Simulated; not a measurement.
WS2(OMe)2 (C₂H₆O₂S₂W). Charge 0, multiplicity 1. Geometry PBE-D4/def2-SVP.

Cartesian coordinates in Å:
```
W 0.0005 0.1192 -0.5460
S -1.2959 1.5076 -1.5750
S 1.3232 -0.7461 -2.0192
O -1.0315 -1.2282 0.2405
C -2.0037 -2.2075 -0.0570
H -2.9022 -1.7366 -0.5109
H -2.2958 -2.7155 0.8856
H -1.5912 -2.9602 -0.7629
O 1.0126 1.0330 0.7347
C 1.9989 2.0339 0.8700
H 2.9026 1.7711 0.2791
H 2.2758 2.1164 1.9416
H 1.6067 3.0128 0.5195
```

In the def2 sets W takes a core potential; there is no spin–orbit coupling.

**Question.** Estimate the orbital energies around the gap (eV) with PBE0-D4/def2-SVP, r2SCAN0-D4/def2-TZVP, BHLYP-D4/def2-TZVP, BHLYP-D4/def2-TZVPD, CAM-B3LYP-D4/def2-TZVP.

**Answer.** 
```tsv
orbital	PBE0-D4/def2-SVP	r2SCAN0-D4/def2-TZVP	BHLYP-D4/def2-TZVP	BHLYP-D4/def2-TZVPD	CAM-B3LYP-D4/def2-TZVP
HOMO−5	-9.13	-9.40	-10.61	-10.63	-10.58
HOMO−4	-8.74	-8.95	-10.01	-10.04	-10.07
HOMO−3	-8.69	-8.93	-9.81	-9.83	-10.01
HOMO−2	-8.01	-8.19	-8.99	-9.01	-9.26
HOMO−1	-7.67	-7.83	-8.66	-8.68	-8.85
HOMO	-6.84	-7.00	-7.74	-7.76	-7.97
LUMO	-2.39	-2.42	-1.58	-1.65	-1.40
LUMO+1	-2.05	-2.06	-1.22	-1.28	-1.02
LUMO+2	-1.14	-1.28	-0.39	-0.46	-0.26
LUMO+3	-0.81	-0.90	-0.16	-0.24	0.03
LUMO+4	-0.75	-0.79	0.02	-0.08	0.16
LUMO+5	0.54	0.68	0.99	0.37	1.13
```

Timing: 5 timed runs behind this (inputs of 13 atoms) took 4.5 to 18 s of wall time each (median 11 s), on 4 threads of Intel Xeon Platinum 8259CL. Of these: PBE0-D4/def2-SVP single point, 4.5 s; BHLYP-D4/def2-TZVPD single point, 18 s. Each time covers all that its run computed. The hosts were shared with other jobs. The program was a development build.
